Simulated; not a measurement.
A set of 12 reactions (group exchange), with CCSD(T)/CBS values in kJ/mol:

| reaction | ΔE |
| --- | --- |
| `CB(F)BC=N` + BH₃ → `BBC=N` + `CBF` | -23.3 |
| `B/C(O)=C(/O)[SiH3]` + BH₃ → `B/C(O)=C(/B)[SiH3]` + H₂O | -78.2 |
| `O=C[SiH](O)Cl` + CH₄ → `C[SiH](O)C=O` + HCl | 105.5 |
| `ClC1=C(Cl)C1` + CH₄ → `CC1=C(Cl)C1` + HCl | -41.9 |
| `NC[SeH]` + `[SiH3]P` → `P[SiH2][SeH]` + CH₃NH₂ | -109.1 |
| `CS[S][GeH3]` + `[BH2][AlH][CH3]` → `[BH2][Al]([CH3])[CH3]` + `S[S][GeH3]` | -37.1 |
| `C=C=NB(C)C` + `SCCS` → `CB(C)CS` + `C=C=NCS` | 130.4 |
| `O[P]([AlH2])[SiH3]` + `C1O[SiH2][SiH2]1` → `[AlH2][CH]1O[SiH2][SiH2]1` + `OP[SiH3]` | 46.8 |
| `[SiH3]O[Si]O[SiH3]` + `[BH2][GaH2]` → `[SiH3][BH][GaH2]` + `O[Si]O[SiH3]` | 99.0 |
| `OP[SiH3]` + `O[SiH3]` → `O[SiH2]P[SiH3]` + H₂O | -67.3 |
| `BBr` + `BO[SiH2]C` → `BO[SiH2]B` + `CBr` | 180.2 |
| `C[Se]C(F)(F)F` + `[CH3][ZnH]` → `[CH3][Zn][Se]C(F)(F)F` + CH₄ | -170.7 |

Isolated molecules relaxed with PBE0-D4/def2-TZVP; ΔE leaves out vibrations. CBS: MP2 limit from def2 TZ/QZ plus the TZ coupled-cluster correction, frozen cores. This one scheme is used for every species. Double bonds are as drawn, so ΔE can hold a change between cis and trans. DFT in def2-TZVPP. B3LYP here is the variant with VWN-RPA as its local correlation; programs differ in this. For Br, Ga, Ge, Se outer-core shells are correlated without core-valence functions, which leaves a few kJ/mol of doubt a bond. Scalar relativity is left out up to krypton. Each species was taken in one conformer, which may not be the lowest. Close contacts that the SMILES don't draw, and that count in the energies: S···B 2.35 Å in `CB(C)CS`.

Q: Give the mean, mean absolute and largest difference (level minus CCSD(T)/CBS, kJ/mol) for: PBE-D4, PBE0-D4, B3LYP-D4, ωB97X-V, PBE, PBE0, B3LYP, HF/def2-TZVPP, SCS-MP2/def2-TZVPP, CCSD(T)/def2-TZVPP, MP2/def2-QZVPP, SCS-MP2/def2-QZVPP, HF/CBS(def2), MP2/CBS(def2). (Estimate.)

A: The calculation gave: 
```csv
level,mean,mean absolute,largest
PBE-D4,-0.8,7.9,-25.5
PBE0-D4,-1.0,4.8,-15.8
B3LYP-D4,2.9,4.9,10.2
ωB97X-V,2.3,4.2,11.4
PBE,-0.1,8.0,-25.8
PBE0,-0.3,4.9,-16.1
B3LYP,4.0,7.0,22.1
HF/def2-TZVPP,6.7,10.3,33.5
SCS-MP2/def2-TZVPP,4.0,4.9,12.3
CCSD(T)/def2-TZVPP,1.2,3.1,10.8
MP2/def2-QZVPP,1.5,3.4,9.7
SCS-MP2/def2-QZVPP,3.4,3.9,13.5
HF/CBS(def2),7.0,10.9,35.3
MP2/CBS(def2),0.9,4.3,10.6
```

The largest T1 diagnostic in the set is 0.015, for `BBC=N` (customary mark 0.02).

CCSD(T)/CBS is a level of theory with its own doubt, and the functionals carry their triple-zeta basis error, so these figures describe this set and don't rank the functionals.

Wall-clock times of runs on species here (2 to 14 atoms): PBE-D4/def2-TZVPP single point (42 runs), 0.25 to 10 s each on 2 to 4 threads; B3LYP-D4/def2-TZVPP single point (42 runs), 0.25 to 22 s each on 2 to 4 threads; wB97X-V/def2-TZVPP single point (42 runs), 0.5 to 29 s each on 2 to 4 threads; MP2/def2-QZVPP single point (31 runs), 4.3 to 55 s each on 2 to 4 threads; PBE0-D4/def2-TZVP relaxation (42 runs), 0.65 s to 3.2 min each on 2 to 4 threads, plus one NVIDIA H100 GPU for 2 of the runs; PBE0-D4/def2-TZVP vibrational analysis (32 runs), 0.8 s to 3.7 min each on 2 to 4 threads, plus one NVIDIA H100 GPU for one of the runs. They ran on various AMD EPYC, Arm Neoverse and Intel Xeon processors (where recorded). Some hosts and some GPUs were shared with other jobs. The program was a development build.
